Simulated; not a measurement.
Problem. Coherent X-ray form factor from a spherical all-electron density. Calculated with a radial shooting solver on a logarithmic mesh with Libxc functionals: scalar-relativistic Kohn-Sham, r2SCAN, spin-unpolarised, spherical densities, finite nucleus; meta-GGA in the generalised Kohn-Sham scheme; Fermi nuclear charge, rms radius of each element as measured or else 0.836 A^(1/3) + 0.57 fm.

sin(theta)/lambda (1/angstrom),f0 (electrons)
0.05,91.687
0.1,88.331
0.15,83.972
0.2,79.298
0.25,74.676
0.3,70.321
0.4,62.741
0.5,56.532
0.6,51.297
0.8,42.830
1,36.382
1.25,30.168
1.5,25.190
2,18.199

The species is in the configuration that NIST lists as its ground one. Which atom or ion scatters so?

Solution. The plutonium ion Pu+, [Rn] 5f6 7s1. Extrapolating in s^2 from the first two rows gives f0(0) = 92.8, near the electron count 93; among species with that count, the fall with angle is slower the higher Z, and the table is that of Z = 94; from so few rows the species is fixed only to a neighbour or two.

The run behind this took 0.38 s of wall time on one thread (processor not recorded).
